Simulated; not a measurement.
Saddle point of C2H8GaN, singlet (C₂H₈GaN ([CH3][NH][GaH][CH3]) → CH₃Ga ([CH3][Ga]) + CH₅N ([CH3][NH2]); bonds formed: N2–H4; bonds broken: Ga1–N2, Ga1–H4), PBE0-D4/def2-TZVP structure:

```json
{"atom": "Ga1", "x (Å)": "-0.9783", "y (Å)": "-0.8102", "z (Å)": "1.0455"}
{"atom": "N2", "x (Å)": "0.9278", "y (Å)": "-0.6590", "z (Å)": "0.4208"}
{"atom": "C3", "x (Å)": "1.6379", "y (Å)": "0.2805", "z (Å)": "-0.4308"}
{"atom": "H4", "x (Å)": "0.4653", "y (Å)": "-0.6414", "z (Å)": "1.8640"}
{"atom": "C5", "x (Å)": "-2.1003", "y (Å)": "0.2653", "z (Å)": "-0.1953"}
{"atom": "H6", "x (Å)": "1.4877", "y (Å)": "-1.4789", "z (Å)": "0.6288"}
{"atom": "H7", "x (Å)": "1.0202", "y (Å)": "1.1664", "z (Å)": "-0.5915"}
{"atom": "H8", "x (Å)": "1.8498", "y (Å)": "-0.1546", "z (Å)": "-1.4157"}
{"atom": "H9", "x (Å)": "2.5889", "y (Å)": "0.6053", "z (Å)": "0.0035"}
{"atom": "H10", "x (Å)": "-3.1343", "y (Å)": "0.3480", "z (Å)": "0.1402"}
{"atom": "H11", "x (Å)": "-1.6785", "y (Å)": "1.2720", "z (Å)": "-0.2816"}
{"atom": "H12", "x (Å)": "-2.0864", "y (Å)": "-0.1935", "z (Å)": "-1.1880"}
```

Energies are electronic, without zero-point energy. Barriers and step energies count from the start structure reached by relaxing down the imaginary mode; all methods use the PBE0-D4 structures, on which another method's saddle can fall below an end. Basis: def2-TZVPP, with def2-QZVPP for the basis limit; cores frozen in the correlated methods. Filled d shells of the heavier atoms are correlated. The def2 sets are not built for correlating such inner shells, so the correlated values are less sure here. B3LYP uses VWN-RPA correlation. Extrapolation: Hartree–Fock as exp(−7.88 √X), correlation as X^−2.97.

| method | barrier (kcal/mol) | step energy (kcal/mol) |
| --- | --- | --- |
| SPW92 | 50.17 | 17.63 |
| PBE-D4 | 51.00 | 13.18 |
| BLYP-D4 | 51.40 | 10.00 |
| r2SCAN-D4 | 56.29 | 17.51 |
| B97M-V | 59.21 | 17.30 |
| PBE0-D4 | 58.72 | 15.16 |
| B3LYP-D4 | 57.72 | 12.11 |
| r2SCAN0-D4 | 61.73 | 17.64 |
| BHLYP-D4 | ? | 14.24 |
| CAM-B3LYP-D4 | 63.00 | 15.82 |
| wB97X-V | 65.56 | 18.15 |
| wB97M-V | 62.40 | 14.32 |
| B2PLYP | 59.63 | 15.65 |
| PBE-QIDH | ? | 19.20 |
| RPA on PBE | 59.26 | 15.81 |
| HF | ? | 15.58 |
| MP2 | 61.53 | 20.33 |
| CCSD | 65.56 | 17.20 |
| CCSD(T) | 61.45 | 17.34 |

(1) Fill in the withheld barriers. (An estimate is asked for; the value comes from the calculation.)

No T1 diagnostic of these runs exceeds 0.016. The restricted Hartree–Fock reference is unstable towards an unrestricted one at one or more of these structures.

Answers

(1) By the calculation: PBE-QIDH 63.94; BHLYP-D4 66.74; HF 79.93 kcal/mol. Each is the energy of the saddle less that of the start structure, by the same method.

For comparison, the barrier by CCSD(T) at an estimated basis limit (MP2 extrapolated from triple and quadruple zeta, plus CCSD(T) − MP2 in triple zeta) is 60.41 kcal/mol.

Labels in which every atom is bracketed show which atoms are joined, not bond orders.

For scale, one of the runs: CCSD(T)/def2-TZVPP, 253 basis functions, launched by `dft run in.yaml --threads 8 --pin off --events-out ev --progress --plain --max-ram 19148MiB`. Hardware: 8 CPU threads of an Arm Neoverse V1, shared host. Wall time 110 s; peak host memory 5.7 GiB.
